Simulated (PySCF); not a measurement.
**One change at a time: excitation energies**

Computed, not measured: TDDFT B3LYP/def2-SVPD, vertical, gas phase, core orbitals frozen in the response, def2 core potentials past Kr in PySCF. Geometries: PBE0-D3(BJ)/def2-SVP; one conformer of each isolated species. Triplets are in the Tamm–Dancoff approximation. 'Strongest' means the level of largest summed f among the lowest 10 singlets; it needn't be the same kind of state in each. Atoms past krypton carry core potentials; spin–orbit coupling is left out.

Parent: `C[CH2][In](<-[NH3])([CH2]C)[CH2]C` (In(NH3)Et3), with lowest singlet excitation energy 4.37 eV, energy of the strongest computed level 5.15 eV, HOMO energy -5.81 eV, mean static polarisability 128.3 au, LUMO energy -0.71 eV, lowest triplet energy 4.29 eV. Its spectrum: 4.37 eV (f 0.010 summed over 2 states); 5.15 eV (f 0.088 summed over 2 states); 5.68 eV (f 0.000); 5.75 eV (f 0.034 summed over 2 states); 5.75 eV (f 0.003).

**Question.** How do these changes move the values? donor: NH3 to NHMe2 (`C[CH2][In]([CH2]C)([CH2]C)<-[NH](C)C`); donor: NH3 to TeMe2 (`C[CH2][In]([CH2]C)([CH2]C)<-[Te](C)C`); donor: NH3 to OMe2 (`C[CH2][In]([CH2]C)([CH2]C)<-[O](C)C`).

**Answer.** 

```
             change                                SMILES  Δ S1 (eV)  Δ strongest (eV)  Δ HOMO (eV)  Δ α (au)  Δ LUMO (eV)  Δ T1 (eV)
donor: NH3 to NHMe2  C[CH2][In]([CH2]C)([CH2]C)<-[NH](C)C      +0.39             -0.28        +0.04     +22.5        +0.42      +0.31
donor: NH3 to TeMe2  C[CH2][In]([CH2]C)([CH2]C)<-[Te](C)C      -0.44             -0.12        -0.05     +56.6        -0.52      -0.57
 donor: NH3 to OMe2   C[CH2][In]([CH2]C)([CH2]C)<-[O](C)C      +0.41             -0.37        -0.01     +18.8        +0.43      +0.22
```

S1 falls most with donor: NH3 to TeMe2 (-0.44 eV), and it rises most with donor: NH3 to OMe2 (+0.41 eV). S1 is simply the lowest singlet of each species and needn't be the same kind of state throughout.

Time and hardware: 4 timed runs behind this (TDDFT B3LYP/def2-SVPD; inputs of 26 to 32 atoms) took 91 s to 6.2 min of wall time each, on 1 to 2 threads of various AMD EPYC and Intel Xeon processors. The hosts were shared with other jobs, which can slow a run.
